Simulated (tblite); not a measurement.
Species: C4H12NPSi2.
SMILES with atom numbers: `[NH2:1][CH2:2][CH2:3][SiH2:4][C:5]#[C:6][SiH2:7][PH2:8]` (hydrogens: H9, H10 on N1; H11, H12 on C2; H13, H14 on C3; H15, H16 on Si4; H17, H18 on Si7; H19, H20 on P8)

Computed with GFN2-xTB (tblite), gas phase: L-BFGS steps from a force-field or distance-geometry start until the largest atomic force falls under 0.01 eV/Å.

Step 57: E = -639.0016 eV
```
atom  x, y, z in Å  |  force x, y, z in eV/Å
N1     -4.4017    0.3487   -0.4962    0.014  -0.012   0.023
C2     -3.2684   -0.5759   -0.4213    0.012   0.002   0.006
C3     -1.9317    0.1268   -0.2029   -0.011   0.031  -0.007
Si4    -0.4719   -1.0882   -0.0908   -0.004   0.002   0.014
C5      1.1019   -0.1227   -0.2507    0.007   0.004   0.000
C6      2.1387    0.4917   -0.3792    0.002   0.021  -0.019
Si7     3.7813    1.3210   -0.5842   -0.022  -0.020  -0.010
P8      5.3088    0.1203    0.5591   -0.002   0.030   0.029
H9     -5.0939    0.1461    0.2142    0.012   0.001   0.009
H10    -4.0936    1.3043   -0.3566    0.014  -0.007  -0.030
H11    -3.4245   -1.3129    0.3755   -0.017   0.004  -0.011
H12    -3.2324   -1.1263   -1.3705    0.001   0.006   0.011
H13    -1.7647    0.8267   -1.0235   -0.026   0.024  -0.026
H14    -1.9866    0.7255    0.7103    0.001   0.001   0.017
H15    -0.4732   -1.7649    1.2117    0.000  -0.025   0.020
H16    -0.5278   -2.0556   -1.1908    0.011  -0.024  -0.020
H17     4.0725    1.3564   -2.0238    0.015   0.007   0.015
H18     3.7636    2.6739   -0.0149   -0.012  -0.040   0.004
H19     4.5302   -1.0171    0.6546   -0.013  -0.016   0.018
H20     5.9683   -0.3670   -0.5523    0.016   0.011  -0.043
```

Step 58: E = -639.0020 eV
```
atom  x, y, z in Å  |  force x, y, z in eV/Å
N1     -4.3982    0.3497   -0.4970    0.009  -0.010   0.034
C2     -3.2663   -0.5763   -0.4185    0.014   0.014   0.004
C3     -1.9292    0.1257   -0.2027    0.005   0.032  -0.009
Si4    -0.4719   -1.0920   -0.0922   -0.007  -0.015   0.011
C5      1.1016   -0.1268   -0.2507    0.001   0.004   0.004
C6      2.1357    0.4922   -0.3774   -0.002   0.016  -0.025
Si7     3.7764    1.3227   -0.5835    0.003  -0.012  -0.007
P8      5.3036    0.1210    0.5599    0.004   0.006   0.005
H9     -5.0869    0.1540    0.2185    0.000   0.000   0.014
H10    -4.0888    1.3063   -0.3660    0.019  -0.017  -0.034
H11    -3.4220   -1.3101    0.3817   -0.025   0.010  -0.026
H12    -3.2315   -1.1290   -1.3665    0.004   0.001   0.019
H13    -1.7607    0.8238   -1.0244   -0.031   0.025  -0.035
H14    -1.9814    0.7274    0.7086   -0.003  -0.006   0.022
H15    -0.4745   -1.7731    1.2080    0.000  -0.022   0.019
H16    -0.5287   -2.0575   -1.1948    0.011  -0.015  -0.012
H17     4.0695    1.3608   -2.0226    0.013   0.004   0.014
H18     3.7577    2.6756   -0.0147   -0.011  -0.039   0.007
H19     4.5255   -1.0182    0.6550   -0.002   0.003   0.013
H20     5.9649   -0.3655   -0.5528   -0.001   0.022  -0.016
```

Step 59: E = -639.0025 eV
```
atom  x, y, z in Å  |  force x, y, z in eV/Å
N1     -4.3946    0.3507   -0.4972    0.000  -0.005   0.035
C2     -3.2640   -0.5763   -0.4156    0.013   0.022   0.001
C3     -1.9265    0.1251   -0.2028    0.020   0.024  -0.008
Si4    -0.4719   -1.0962   -0.0936   -0.007  -0.027   0.006
C5      1.1014   -0.1308   -0.2506   -0.007   0.003   0.007
C6      2.1327    0.4929   -0.3759   -0.013   0.006  -0.029
Si7     3.7715    1.3242   -0.5830    0.027  -0.007  -0.003
P8      5.2983    0.1218    0.5608    0.009  -0.021  -0.021
H9     -5.0800    0.1621    0.2231   -0.006   0.002   0.020
H10    -4.0835    1.3082   -0.3762    0.019  -0.022  -0.036
H11    -3.4201   -1.3070    0.3874   -0.027   0.013  -0.033
H12    -3.2305   -1.1318   -1.3620    0.007  -0.003   0.021
H13    -1.7573    0.8213   -1.0262   -0.035   0.022  -0.034
H14    -1.9763    0.7290    0.7073   -0.004  -0.011   0.021
H15    -0.4757   -1.7820    1.2046    0.000  -0.015   0.013
H16    -0.5291   -2.0598   -1.1990    0.011  -0.003   0.000
H17     4.0667    1.3653   -2.0212    0.011   0.000   0.007
H18     3.7518    2.6767   -0.0142   -0.011  -0.031   0.012
H19     4.5206   -1.0193    0.6555    0.011   0.024   0.007
H20     5.9614   -0.3634   -0.5536   -0.019   0.031   0.013
```

Q: Estimate the geometry and energy of step 60. (The exact step hangs on the optimiser's Hessian estimate; all steps are aligned on step 59, rigid shifts and turns removed.)

A: E = -639.0031 eV, largest force 0.065 eV/Å
```
atom  x, y, z in Å  |  force x, y, z in eV/Å
N1     -4.3893    0.3523   -0.4967   -0.015   0.004   0.030
C2     -3.2609   -0.5761   -0.4115    0.007   0.025  -0.002
C3     -1.9223    0.1242   -0.2032    0.032   0.009  -0.005
Si4    -0.4717   -1.1027   -0.0952   -0.004  -0.032  -0.002
C5      1.1010   -0.1362   -0.2501   -0.014   0.001   0.010
C6      2.1283    0.4943   -0.3743   -0.026  -0.009  -0.033
Si7     3.7653    1.3263   -0.5820    0.046  -0.004   0.004
P8      5.2912    0.1228    0.5622    0.014  -0.045  -0.044
H9     -5.0704    0.1745    0.2302   -0.008   0.008   0.025
H10    -4.0749    1.3106   -0.3912    0.014  -0.027  -0.035
H11    -3.4188   -1.3025    0.3949   -0.024   0.012  -0.031
H12    -3.2298   -1.1361   -1.3552    0.012  -0.006   0.017
H13    -1.7534    0.8177   -1.0294   -0.034   0.014  -0.024
H14    -1.9693    0.7305    0.7057   -0.001  -0.016   0.013
H15    -0.4768   -1.7954    1.2000   -0.002  -0.005   0.003
H16    -0.5288   -2.0633   -1.2048    0.009   0.011   0.015
H17     4.0631    1.3712   -2.0189    0.011  -0.004  -0.005
H18     3.7437    2.6779   -0.0133   -0.010  -0.017   0.021
H19     4.5132   -1.0197    0.6558    0.025   0.043   0.001
H20     5.9554   -0.3598   -0.5549   -0.034   0.037   0.041
```

The energy changes by -0.0006 eV. The first-order estimate −F·Δx gives -0.0008 eV and the mean of the old and new forces, exact on a quadratic surface, -0.0006 eV. The step makes an angle of 81° with the force vector and moves no atom by more than 0.017 Å.

The cost below is that of the whole relaxation. On one thread of an Arm Neoverse V1, shared host with 32 logical CPUs at a one-minute load of 14, this took 1.9 s.
